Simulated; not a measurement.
Correlation energies from several functionals, in hartree. Species: Fr [Rn] 7s1; As4+ [Ar] 3d10 4s1; Po+ [Hg] 6p3; Cu [Ar] 3d10 4s1; Rh4+ [Kr] 4d5. Method: non-relativistic Kohn-Sham, exchange-only PBE, spin-polarised, spherical densities, point nucleus; computed with a radial shooting solver on a logarithmic mesh with Libxc functionals. Every spin shell is full or empty, so the densities are truly spherical. Functionals are evaluated on that one density, not self-consistently.

functional,Fr,As4+,Po+,Cu,Rh4+
PW92,-9.0754,-2.7560,-8.6958,-2.5410,-3.9643
Chachiyo,-8.9789,-2.7171,-8.6013,-2.5009,-3.9069
PBE,-5.3656,-1.4447,-5.1278,-1.3385,-2.1570
PBEsol,-6.0012,-1.6524,-5.7374,-1.5361,-2.4494
LYP,-4.7023,-1.4513,-4.5034,-1.3675,-2.0680
AM05,-8.5615,-2.5460,-8.2033,-2.3377,-3.6877
TPSS,-5.3617,-1.4463,-5.1235,-1.3412,-2.1589
revTPSS,-5.4074,-1.4651,-5.1663,-1.3640,-2.1836
SCAN,-5.3960,-1.4465,-5.1570,-1.3628,-2.1408
r2SCAN,-5.4165,-1.4561,-5.1753,-1.3702,-2.1566
B95,-6.6720,-1.7583,-6.3688,-1.5963,-2.6356
Tao-Mo,-5.2463,-1.3813,-5.0134,-1.2749,-2.0768

Time and hardware: 5 timed runs behind this took 0.17 to 0.33 s of wall time each (median 0.21 s), on one thread (processor not recorded).
